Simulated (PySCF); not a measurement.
A PySCF script (with the pyscf-properties extension) for the NMR shieldings of SMILES C([C@@H]1[C@H]([S][GeH2][CH]=C)C1)#N, C$_{6}$H$_{9}$GeNS, on a GFN2-xTB geometry:

```python
import basis_set_exchange as bse
import numpy as np
from pyscf import gto, dft
from pyscf.prop import nmr

atoms = """
C     3.977931    0.349635   -0.526687
C     2.738517    0.716791   -0.806725
Ge    1.234677    0.440585    0.402311
S    -0.095537   -1.112301   -0.473952
C    -1.435308   -1.055669    0.729604
C    -2.818458   -1.305961    0.238179
C    -2.439539    0.079175    0.701274
C    -2.280909    1.108476   -0.263183
N    -2.127782    1.937951   -1.037334
H     4.794658    0.494678   -1.217513
H     4.227712   -0.113142    0.415733
H     2.510887    1.175483   -1.760540
H     0.417026    1.687052    0.652655
H     1.704732   -0.057588    1.759208
H    -1.148453   -1.437899    1.700494
H    -3.497663   -1.878761    0.852009
H    -2.945427   -1.451363   -0.824424
H    -2.825824    0.429178    1.652956
"""
names = dict.fromkeys(["C", "Ge", "S", "N", "H"], "pcSseg-1")
basis = {el: gto.basis.parse(bse.get_basis(n, elements=[el], fmt="nwchem")) for el, n in names.items()}
mol = gto.M(atom=atoms, basis=basis, charge=0, verbose=0)
mf = dft.RKS(mol, xc="PBE0")
mf.grids.level = 2
mf.grids.alignment = dft.numint.BLKSIZE   # the property module wants whole blocks of grid points
mf.conv_tol = 1e-9
mf.kernel()

calc = nmr.RKS(mf)   # GIAO
C = mf.mo_coeff
Co = C[:, mf.mo_occ > 0]
resp = mf.gen_response(singlet=True, hermi=2)
def vind(x):   # induced exchange potential for any number of trial vectors
    d = np.einsum("pi,xij,qj->xpq", C, 2 * x.reshape(-1, C.shape[1], Co.shape[1]), Co, optimize=True)
    return np.einsum("xpq,pi,qj->xij", resp(d - d.transpose(0, 2, 1)), C, Co, optimize=True).ravel()
mo1, _ = nmr.rhf.solve_mo1(calc, with_cphf=vind)
sigma = calc.kernel(mo1)
for i, s in enumerate(sigma):   # ppm
    print("%2d %-2s %9.2f" % (i, mol.atom_pure_symbol(i), np.trace(s) / 3))
```

Question: What does it print?

Answer: 
```
 0 C      42.38
 1 C      47.89
 2 Ge   1410.97
 3 S     620.41
 4 C     163.43
 5 C     167.20
 6 C     178.46
 7 C      62.64
 8 N     -32.22
 9 H      25.11
10 H      25.37
11 H      25.05
12 H      26.18
13 H      26.75
14 H      29.55
15 H      30.38
16 H      30.70
17 H      30.21
```

These numbers come from an equivalent density-fitted implementation of the same equations, which agrees with the script to about 0.01 ppm for H and up to a few tenths of a ppm for heavy atoms, so last digits may differ.

Relativistic effects, spin–orbit coupling among them, are left out; they matter for Ge and for the light atoms bonded to it.

Size and cost of the density-fitted run: 229 basis functions, 97 s wall time on 1 thread of an Arm Neoverse N1, shared host; peak memory 1.1 GiB.
